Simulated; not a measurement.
Input (wB97M-V/def2-TZVPD):

Input:
```yaml
crystal:
  periodic: [false, false, false]
  atoms:
    - {symbol: C, position_ang: [-0.00000000, -0.00000000, -0.62581252]}
    - {symbol: N, position_ang: [0.00000000, 0.00000000, 0.53641073]}
basis:
  gaussian:
    orbitals: def2-TZVPD
hamiltonian:
  xc: {name: wB97M-V}
magnetization: {spin_polarized: true, initial_magnetization: 1}
output: {forces: true}
```

End of the output:

```
integrals: 0.04 GiB planned
86 factors; integrals over basis functions are off by at most 7.7e-5 eV
mean field: 0.22 GiB planned
mean field evaluation 1: about -2520.7258 eV, gradient 2.4e1 eV
mean field evaluation 2: about -2516.2807 eV, gradient 4.1e1 eV
mean field evaluation 4: about -2522.9692 eV, gradient 8.3e-1 eV
mean field evaluation 8: about -2523.0151 eV, gradient 1.1e-1 eV
mean field evaluation 16: about -2523.0210 eV, gradient 4.3e-4 eV
mean field -2523.02096681 eV, -92.7193103653 hartree, gradient 8.0e-6 eV, S^2 0.760439; 1 other end points of the search recorded, 0 dependent functions left out
the calculation of the forces begins
reference -2523.02099922 eV, -92.7193115565 hartree; 7, 6 occupied and 67, 68 virtual orbitals, 353 factors
Total energy: -2523.02099922 eV, -92.7193115565 hartree
Atom 0 at    -0.000000    -0.000000    -0.625813 Å, force     0.000000     0.000000     0.380327 eV/Å
Atom 1 at     0.000000     0.000000     0.536411 Å, force    -0.000000    -0.000000    -0.380327 eV/Å
Dipole moment:     0.000000    -0.000000    -0.322197 e Å
```
